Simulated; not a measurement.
Values are calculated unless marked as measured or tabulated.
Tb+, configuration [Xe] 4f9 6s1. Level of theory: Dirac Kohn-Sham, SOGGA, spin-unpolarised, spherical densities, finite nucleus; open shells fill j = l - 1/2 first; Fermi nuclear charge, rms radius 5.06 fm (a radial shooting solver on a logarithmic mesh with Libxc functionals).

Radial electron density D(r) = 4 pi r^2 rho(r):

r (bohr),D(r) (e/bohr)
0.001226,6.193
0.001427,7.886
0.001661,9.999
0.001934,12.61
0.002251,15.82
0.002621,19.70
0.003076,24.61
0.00358,30.12
0.004168,36.47
0.004852,43.61
0.005649,51.41
0.006576,59.60
0.007717,68.22
0.008984,75.83
0.01046,82.25
0.01218,86.82
0.01418,89.01
0.0165,88.66
0.01937,85.96
0.02254,82.29
0.02625,79.27
0.03055,78.86
0.03557,82.57
0.04174,91.11
0.04859,101.7
0.05657,111.1
0.06586,115.2
0.07667,111.5
0.08925,101.8
0.1047,90.98
0.1219,86.89
0.142,91.32
0.1653,99.47
0.1924,101.8
0.224,91.58
0.2628,70.32
0.306,51.51
0.3562,43.83
0.4147,46.95
0.4827,51.90
0.5665,49.95
0.6595,40.53
0.7678,28.96
0.8938,20.08
1.041,15.01
1.211,12.14
1.422,9.527
1.655,6.842
1.927,4.317
2.243,2.426
2.611,1.296
3.04,0.7381
3.567,0.4657
4.153,0.3101
4.834,0.1853
5.628,0.09223
6.552,0.03665
7.627,0.01102
8.951,0.002195
10.42,0.0003273

D(r) has 4 maxima, at r = 0.0150, 0.0664, 0.185, 0.506 bohr, and minima at 0.0289, 0.121, 0.362 bohr, inside which lie 2.02, 11.15, 29.40 electrons.

The calculation behind this took 0.19 s of wall time on one thread (processor not recorded).
